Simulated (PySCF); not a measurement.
Method: PySCF with PBE0-D4/def2-TZVP. Isolated molecules, 0 K electronic values unless said otherwise. Delta-SCF ions had no search for a lower state. Excitations are Tamm–Dancoff values on a coarser integration grid. The basis has no diffuse functions, so Rydberg states are missing or too high.

Reference species (SMILES): `C1=CN=C[CH+]C1` (not the most basic site) (charge +1, multiplicity 1).

| Item | Result |
|---|---|
| S1 oscillator strength | 0.002 |
| vertical ionisation energy (Delta-SCF) | 15.36 eV |
| brightest of the four lowest singlets (TDA) | 4.38 eV |
| S1–T1 gap (TDA) | 0.79 eV |

Changed species: `C1=CN=CC[CH+]1` (not the most basic site) (proton added at C2; the reference has proton added at C1).

Problem. Predict the effect on the S1 oscillator strength, vertical ionisation energy (Delta-SCF), brightest of the four lowest singlets (TDA) and S1–T1 gap (TDA).

Solution. the S1 oscillator strength hardly moves; the vertical ionisation energy (Delta-SCF) rises by 0.05 eV, to 15.41 eV; the brightest of the four lowest singlets (TDA) increases by 0.61 eV, to 4.99 eV; the S1–T1 gap (TDA) decreases by 0.63 eV, to 0.16 eV.
